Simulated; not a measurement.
C₃H₉Cl₂Nb⁺, that is NbCl2Me3 with one electron fewer. The state is a doublet with charge 1. Geometry r2SCAN-D4/def2-SVP, that of the neutral singlet; atoms count from 1.

```tsv
atom	x (Å)	y (Å)	z (Å)
Nb1	-0.007	0.008	0.002
Cl2	-1.388	1.806	0.560
Cl3	1.375	-1.790	-0.553
C4	-1.399	-0.609	-1.507
H5	-1.047	-0.145	-2.449
H6	-2.418	-0.251	-1.295
H7	-1.404	-1.703	-1.634
C8	-0.176	-0.760	1.997
H9	0.755	-1.249	2.322
H10	-0.980	-1.520	1.961
H11	-0.459	0.023	2.717
C12	1.573	1.371	-0.489
H13	2.145	1.522	0.447
H14	1.181	2.343	-0.825
H15	2.249	0.955	-1.253
```

In the def2 sets Nb takes a core potential; there is no spin–orbit coupling.

(1) Estimate the Mulliken populations from the PBE0/def2-TZVP orbitals of the program.

(2) Where does the spin sit?

(3) And the Mayer bond orders between heavy atoms (over 0.3)?

Answers

(1) 
```
atom  charge (e)  spin (α − β)  d electrons
 Nb1        0.69          0.14         2.95
 Cl2       -0.18          0.05            –
 Cl3       -0.18          0.06            –
  C4       -0.39          0.44            –
  H5        0.22          0.00            –
  H6        0.22          0.00            –
  H7        0.23          0.00            –
  C8       -0.42          0.17            –
  H9        0.21         -0.01            –
 H10        0.21          0.03            –
 H11        0.21          0.00            –
 C12       -0.43          0.09            –
 H13        0.20          0.00            –
 H14        0.21          0.01            –
 H15        0.21          0.01            –
```
Mulliken values depend strongly on the basis.

(2) Summed by element: Nb 0.14, Cl 0.12, C 0.71, H 0.04, of 1 unpaired in all. Largest on single atoms: C4 0.44, C8 0.17, Nb1 0.14.

(3) Nb1–Cl2 1.43 (2.33 Å); Nb1–Cl3 1.43 (2.34 Å); Nb1–C4 0.74 (2.14 Å); Nb1–C8 0.98 (2.14 Å); Nb1–C12 1.04 (2.14 Å).
